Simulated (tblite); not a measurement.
C6H10N2Si.
SMILES with atom numbers: `[CH3:1][NH:2][C@@H:3]1[CH:4]=[CH:5][C@@H:6]([C:7]#[N:8])[SiH2:9]1` (hydrogens: H10, H11, H12 on C1; H13 on N2; H14 on C3; H15 on C4; H16 on C5; H17 on C6; H18, H19 on Si9)

Computed geometry: GFN2-xTB, gas phase.

Some entries are withheld. Bonds in one row agree within 0.01 Å.

```
    coordinate    value
         C1–N2  1.448 Å
         N2–C3        ?
         C3–C4        ?
         C4=C5  1.321 Å
         C5–C6        ?
         C6–C7        ?
         C7≡N8  1.145 Å
        C6–Si9  1.933 Å
        C3–Si9  1.923 Å
C1–H10, C1–H12  1.090 Å
        C1–H11  1.099 Å
        N2–H13  1.017 Å
        C3–H14  1.097 Å
        C4–H15  1.082 Å
        C5–H16  1.081 Å
        C6–H17  1.096 Å
       Si9–H18  1.462 Å
       Si9–H19  1.461 Å
      C1–N2–C3        ?
      N2–C3–C4   114.0°
     N2–C3–Si9   114.4°
     C4–C3–Si9   104.3°
      C3–C4–C5   119.4°
      C4–C5–C6        ?
      C5–C6–C7   110.3°
     C5–C6–Si9        ?
     C7–C6–Si9   112.1°
      C6–C7–N8   178.7°
     C3–Si9–C6    92.8°
```

Question: Estimate the withheld lengths and angles.

Answer: 
- N2–C3 = 1.459 Å, drawn single (secondary amine nitrogen to sp3 carbon bound to nitrogen); 0.01 Å below the sum of covalent radii, 1.47 Å.
- C3–C4 = 1.509 Å, drawn single (sp3 carbon bound to nitrogen to alkene CH carbon); 0.02 Å above the sum of covalent radii, 1.49 Å.
- C5–C6 = 1.508 Å, drawn single (alkene CH carbon to sp3 carbon bound to silicon); 0.02 Å above the sum of covalent radii, 1.49 Å.
- C6–C7 = 1.430 Å, drawn single (sp3 carbon bound to silicon to nitrile carbon); 0.02 Å below the sum of covalent radii, 1.45 Å.
- C1–N2–C3 = 114.7°, at the secondary amine nitrogen; the outer atoms are 2.448 Å apart.
- C4–C5–C6 = 118.9°, at the alkene CH carbon, inside a 5-membered ring; the outer atoms are 2.438 Å apart.
- C5–C6–Si9 = 104.3°, at the sp3 carbon bound to silicon, inside a 5-membered ring; the outer atoms are 2.730 Å apart.

Radii are Cordero's, carbon taken as 0.76, 0.73 or 0.69 Å for four, three, and two or fewer neighbours.

Its GFN2-xTB frequencies are all real (lowest 25 cm⁻¹). The numbers are those of one conformer (C1–N2–C3–C4 53°).

Wall time of the runs with 19 atoms in the input: GFN2-xTB harmonic vibrations run, 0.95 s; GFN2-xTB geometry optimisation, 1.4 s. They ran on one thread of Intel Xeon Platinum 8375C. This isn't a like-for-like benchmark. The hosts were shared with other jobs.
